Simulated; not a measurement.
Gas-phase electronic energies from the program, PBE0-D4/def2-TZVP geometries. CBS: MP2 limit from def2 TZ/QZ plus the TZ coupled-cluster correction, frozen cores. For Ge outer-core shells are correlated without core-valence functions, which leaves a few kJ/mol of doubt a bond. Scalar relativity is left out up to krypton. Each species was taken in one conformer, which may not be the lowest.

Reaction (redistribution): `C[CH2][Ge][F]` + `CS[CH2][ZnH]` → `C[S][Ge][F]` + `CC[CH2][ZnH]`

```tsv
species	CCSD/CBS(def2) energy (Eh)
`C[CH2][Ge][F]`	-2255.00633
`CS[CH2][ZnH]`	-2255.80621
`C[S][Ge][F]`	-2613.55962
`CC[CH2][ZnH]`	-1897.29658
```

(1) Work out ΔE.

Largest T1 diagnostic among the species: 0.015.

Answers

(1) ΔE = (-2613.55962) + (-1897.29658) − (-2255.00633) − (-2255.80621) = -0.04366 Eh = -1.19 eV. CCSD(T)/CBS gives -1.21 eV.

From PBE to PBE0 (25 % exact exchange), in def2-TZVPP and without D4, ΔE moves by +0.03 eV.

Wall times of runs on species here: PBE0-D4/def2-TZVP vibrational analysis (3 runs), 48 s to 1.7 min each. They ran on 4 threads of Arm Neoverse V1 or Intel Xeon Platinum 8488C (where recorded). Some shared hosts; development build.
